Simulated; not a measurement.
Consider the ligand exchange at the Si–C bond: `[SiH3]C#CC=S` + `OC(O)(O)O` → `OC(O)(O)O[SiH3]` + `C#CC=S`.

Calculated with an electronic-structure code (gas phase, PBE0-D4/def2-TZVP geometries, no zero-point term in ΔE). CCSD(T)/CBS adds triple-zeta CCSD(T) − MP2 to the extrapolated MP2 energy (def2 sets, frozen cores). Each species was taken in one conformer, which may not be the lowest.

```json
{"level": "MP2/def2-TZVPP", "ΔE (kcal/mol)": "-9.3"}
{"level": "HF/def2-QZVPP", "ΔE (kcal/mol)": "-11.9"}
```

Q: What does CCSD(T)/CBS give? (An estimate is asked.)

A: the program gave: -9.8 kcal/mol. The listed levels differ from it by 0.5, -2.1 kcal/mol.

Largest T1 diagnostic among the species: 0.016.

From PBE to PBE0 (25 % exact exchange), in def2-TZVPP and without D4, ΔE moves by −1.0 kcal/mol. The D4 term adds −1.1 kcal/mol with B3LYP and −0.6 kcal/mol with PBE0; it sums over pairs of atoms, weighted by their polarisabilities, and B3LYP, whose exchange is more repulsive, gets the larger term.

B3LYP here is the variant with VWN-RPA as its local correlation; programs differ in this.

CCSD(T)/CBS has its own doubt, a few kJ/mol and more with outer-core shells, so smaller differences from it don't rank the levels.

Wall-clock times of runs on species here (6 to 12 atoms): PBE0-D4/def2-TZVPP single point (4 runs), 1.6 to 3.8 s each; CCSD(T)/def2-TZVPP single point (4 runs), 18 s to 5.5 min each. They ran on 2 to 4 threads of Arm Neoverse V1 or Arm Neoverse V2. The hosts were shared, so the times are rough. The program was a development build.
